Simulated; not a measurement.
All-electron atom: Kr in [Kr].

All-electron calculation, Dirac Kohn-Sham, PBE, spin-unpolarised, spherical densities, point nucleus. Program: a radial shooting solver on a logarithmic mesh with Libxc functionals.

Energy parts (Ry):
| part | energy |
|---|---|
| total | -5580.95934 |
| kinetic | 5731.25494 |
| electron-nucleus | -13484.92119 |
| Hartree | 2365.90202 |
| exchange-correlation | -193.19512 |

Orbitals (lengths in bohr, moments of r in powers of bohr; r(max) is where P^2 peaks):
| orbital | occ. | eigenvalue (Ry) | <r^4> | r(max) |
|---|---|---|---|---|
| 1s1/2 | 2 | -1040.258 | 0.00001386 | 0.02707 |
| 2s1/2 | 2 | -136.9659 | 0.002721 | 0.1543 |
| 2p1/2 | 2 | -123.7716 | 0.001863 | 0.1212 |
| 2p3/2 | 4 | -119.8152 | 0.002024 | 0.1245 |
| 3s1/2 | 2 | -19.39261 | 0.1654 | 0.4671 |
| 3p1/2 | 2 | -14.73415 | 0.1872 | 0.4575 |
| 3p3/2 | 4 | -14.15233 | 0.2020 | 0.4662 |
| 3d3/2 | 4 | -6.03706 | 0.3047 | 0.4097 |
| 3d5/2 | 6 | -5.94135 | 0.3133 | 0.4124 |
| 4s1/2 | 2 | -1.69346 | 13.05 | 1.340 |
| 4p1/2 | 2 | -0.71128 | 34.00 | 1.531 |
| 4p3/2 | 4 | -0.66452 | 37.87 | 1.564 |

The highest occupied level is 4p3/2 at -9.041 eV. Summed over all electrons, <r^2> = 39.23 bohr^2, which gives a Langevin (diamagnetic) susceptibility term of -31.1 x 10^-6 cm^3/mol. For comparison, the ionisation energy in NIST's Atomic Spectra Database is 14.000 eV (measured). In exact Kohn-Sham theory the highest level is minus the ionisation energy, but local and semilocal functionals leave it too shallow, through self-interaction and a potential that decays too fast; potentials with the right tail come closer. The density falls to 0.001 e/bohr^3 at r = 4.04 bohr.

Timing: the calculation behind this took 0.11 s (wall time) on one thread (processor not recorded).
